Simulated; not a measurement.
Species: the fermium ion Fm+. Configuration: [Rn] 5f10 7s1 7p2 (not the ground configuration).

Method: scalar-relativistic Kohn-Sham, LDA (Slater exchange, Perdew-Wang correlation), spin-unpolarised, spherical densities, point nucleus; computed with a radial shooting solver on a logarithmic mesh with Libxc functionals.

Energy parts (eV):
total: -944661.14
kinetic: 1160619.93
electron-nucleus: -2435750.55
Hartree: 344978.92
exchange-correlation: -14509.44

Orbitals (lengths in bohr, moments of r in powers of bohr):
orbital	occ.	eigenvalue (eV)	<r^2>
1s	2	-142914.2	0.0002040
2s	2	-27634.84	0.003016
2p	6	-22164.12	0.002846
3s	2	-7175.037	0.01939
3p	6	-5687.403	0.02163
3d	10	-4571.783	0.01815
4s	2	-1930.298	0.08793
4p	6	-1446.803	0.1055
4d	10	-1022.120	0.1141
4f	14	-592.3364	0.1078
5s	2	-462.7921	0.3572
5p	6	-307.1245	0.4627
5d	10	-161.1125	0.6212
5f	10	-27.6786	1.277
6s	2	-81.7611	1.669
6p	6	-44.1564	2.605
7s	1	-14.6869	10.19
7p	2	-8.2030	18.32

The highest occupied level is 7p at -8.203 eV. Summed over all electrons, <r^2> = 92.11 bohr^2, which gives a Langevin (diamagnetic) susceptibility term of -73 x 10^-6 cm^3/mol.

The run behind this took 0.26 s of wall time on one thread (processor not recorded).
